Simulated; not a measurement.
Geometry (Å), basis def2-TZVPD:
```xyz
3

Ge    -0.00565     0.00111     0.44930
F      0.70485     1.19282    -0.79296
F     -0.68477    -1.19675    -0.80455
```

Output of a run of the program:

```
WARN dft: RAYON_NUM_THREADS=1 ignored (pool sized by the plan → 1); use --threads N
Functional definition: revPBE
integrals: 0.05 GiB planned
767 factors; their error is unknown
mean field: 0.45 GiB planned
mean field evaluation 1: about -61947.3418 eV, gradient 3.5e1 eV
mean field evaluation 2: about -61936.6798 eV, gradient 7.1e1 eV
mean field evaluation 4: about -61951.2011 eV, gradient 3.8e0 eV
mean field evaluation 8: about -61951.2276 eV, gradient 2.7e-2 eV
mean field evaluation 16: about -61949.2864 eV, gradient 4.6e0 eV
mean field -61951.22765286 eV, -2276.6656241924 hartree, gradient 5.3e-6 eV, S^2 0.753925; 0 other end points of the search recorded, 0 dependent functions left out
the calculation of the forces begins
reference -61951.22769879 eV, -2276.6656258803 hartree; 26, 25 occupied and 108, 109 virtual orbitals, 767 factors
Total energy: -61951.22769879 eV, -2276.6656258803 hartree
Atom 0 at    -0.005649     0.001107     0.449300 Å, force    -0.005169     0.001013     0.411111 eV/Å
Atom 1 at     0.704851     1.192820    -0.792962 Å, force     0.124321     0.208831    -0.204541 eV/Å
Atom 2 at    -0.684766    -1.196755    -0.804548 Å, force    -0.119152    -0.209844    -0.206571 eV/Å
Dipole moment:    -0.002635     0.000516     0.209585 e Å
```

Write an input that produces this run.

This is not unique; one that fits is 
Input:
```yaml
crystal:
  periodic: [false, false, false]
  atoms:
    - {symbol: Ge, position_ang: [-0.00564895, 0.00110658, 0.44929983]}
    - {symbol: F, position_ang: [0.70485134, 1.19282022, -0.79296222]}
    - {symbol: F, position_ang: [-0.68476618, -1.19675475, -0.80454829]}
basis:
  gaussian:
    orbitals: def2-TZVPD
hamiltonian:
  xc: {name: revPBE}
total_charge: -1
magnetization: {spin_polarized: true, initial_magnetization: 1}
output: {forces: true}
```
